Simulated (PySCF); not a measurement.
Gas-phase reaction: 6 CH3I + C6H6 ⇌ 3 I2 + 3 C4H8 (1-butene)

Energies from PySCF (xtb for GFN2), thermal terms from the rigid-rotor harmonic-oscillator model, ideal gas at 1 bar. S°(298 K) at PBE0/def2-TZVP differs from the NASA 1993 table for C4H8 (1-butene) (-15 J/mol/K); whether the harmonic model or the table's entry is off was not settled. † marks an energy on the PBE0/def2-TZVP geometry and frequencies; other levels use their own. MP2 freezes the core. All species are closed-shell singlets. I: scalar-relativistic def2 core potential, no spin-orbit coupling. MP2 isn't extrapolated to the basis-set limit; its ΔH°(298 K) is 44.4 kJ in def2-SVP and 112.2 kJ in def2-TZVPP. The harmonic model lacks anharmonicity and excited electronic states, which grow with temperature; levels with a mode under 35 cm⁻¹ are left out. Internal rotation in C4H8 (1-butene) is treated as a harmonic vibration of one conformer, which makes the entropy rough.

```tsv
level	ΔE electronic, kJ	ΔH°(298 K), kJ	ΔS°(298 K), J/K	ΔG°(1600 K), kJ
BLYP/def2-TZVP†	30	48	-131	234
GFN2-xTB	-137	-117	-126	61
M06-2X/def2-TZVP†	8	25	-131	211
MP2/def2-SVP†	27	44	-131	231
MP2/def2-TZVPP†	95	112	-131	298
PBE/def2-SVP	14	31	-130	217
PBE/def2-TZVP†	27	45	-131	231
r2SCAN/def2-TZVP†	36	54	-131	240
LDA/def2-TZVP†	1	19	-131	205
ωB97M-V/def2-TZVP†	14	31	-131	218
ωB97X-V/def2-TZVP†	17	34	-131	220
```
ΔH° is lowest at GFN2-xTB and highest at MP2/def2-TZVPP†. No reference value is set beside these.
